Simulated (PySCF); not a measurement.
Isomers of C8H13N, one GFN2-xTB conformer each. Single-point energies are computed at PBE0/pcSseg-1 (PySCF, gas phase, no added dispersion term), electronic only.

```tsv
SMILES	GFN2-xTB relative energy (kcal/mol)
CCCc1ccn(C)c1	0.0
C=CCN=C1CCCC1	26.6
C=N[C@@H]1CC=C(CC)C1	29.5
```

Conformers: `[CH3:1][CH2:2][CH2:3][c:4]1[cH:5][cH:6][n:7]([CH3:8])[cH:9]1` with C1–C2–C3–C4 66°, C2–C3–C4–C5 75°; `[CH2:1]=[CH:2][CH2:3][N:4]=[C:5]1[CH2:6][CH2:7][CH2:8][CH2:9]1` with C1–C2–C3–N4 143°, C2–C3–N4–C5 -157°, N4–C5–C6–C7 -166°, C5–C6–C7–C8 -32°, C6–C7–C8–C9 39°, C7–C8–C9–C5 -30°; `[CH2:1]=[N:2][C@@H:3]1[CH2:4][CH:5]=[C:6]([CH2:7][CH3:8])[CH2:9]1` with C1–N2–C3–C4 -121°, C5–C6–C7–C8 112°, N2–C3–C4–C5 -135°, C3–C4–C5–C6 11°, C5–C6–C9–C3 -11°, N2–C3–C9–C6 135°.

Task: What does PBE0/pcSseg-1 give for the same structures?

Result: 
```json
{"SMILES": "CCCc1ccn(C)c1", "PBE0/pcSseg-1 E (Eh)": "-366.93401", "PBE0/pcSseg-1 (kcal/mol)": "0.0", "GFN2-xTB (kcal/mol)": "0.0", "point group": "C1"}
{"SMILES": "C=CCN=C1CCCC1", "PBE0/pcSseg-1 E (Eh)": "-366.89817", "PBE0/pcSseg-1 (kcal/mol)": "22.5", "GFN2-xTB (kcal/mol)": "26.6", "point group": "C1"}
{"SMILES": "C=N[C@@H]1CC=C(CC)C1", "PBE0/pcSseg-1 E (Eh)": "-366.89771", "PBE0/pcSseg-1 (kcal/mol)": "22.8", "GFN2-xTB (kcal/mol)": "29.5", "point group": "C1"}
```

Both levels put the same isomer lowest; measured from each level's own lowest isomer, the values differ by up to 6.7 kcal/mol (C=N[C@@H]1CC=C(CC)C1: 29.5 against 22.8). As drawn, the lowest has an aromatic ring, which the highest lacks; the highest has a C=N bond and a C=C bond outside aromatic rings, which the lowest lacks. Neighbours under 2.5 kcal/mol apart (C=CCN=C1CCCC1 and C=N[C@@H]1CC=C(CC)C1) can change places with a better method, another conformer or zero-point energy.

Task: Which frontier levels, dipoles and rotational constants go with these structures?

Result: 
```json
{"SMILES": "CCCc1ccn(C)c1", "HOMO (eV, PBE0/pcSseg-1)": "-5.89", "LUMO (eV)": "1.06", "dipole (D)": "2.13", "A, B, C (MHz)": "3451, 961.3, 864.5"}
{"SMILES": "C=CCN=C1CCCC1", "HOMO (eV, PBE0/pcSseg-1)": "-6.76", "LUMO (eV)": "0.02", "dipole (D)": "2.16", "A, B, C (MHz)": "4930, 722.3, 667.1"}
{"SMILES": "C=N[C@@H]1CC=C(CC)C1", "HOMO (eV, PBE0/pcSseg-1)": "-6.66", "LUMO (eV)": "-0.09", "dipole (D)": "1.26", "A, B, C (MHz)": "3839, 881.1, 774.2"}
```

Timing: 3 timed runs behind this (PBE0/pcSseg-1 NMR shielding; inputs of 22 atoms) took 35 to 51 s of wall time each, on one thread of Arm Neoverse V1 (where recorded). Some hosts were shared, so the times are rough.
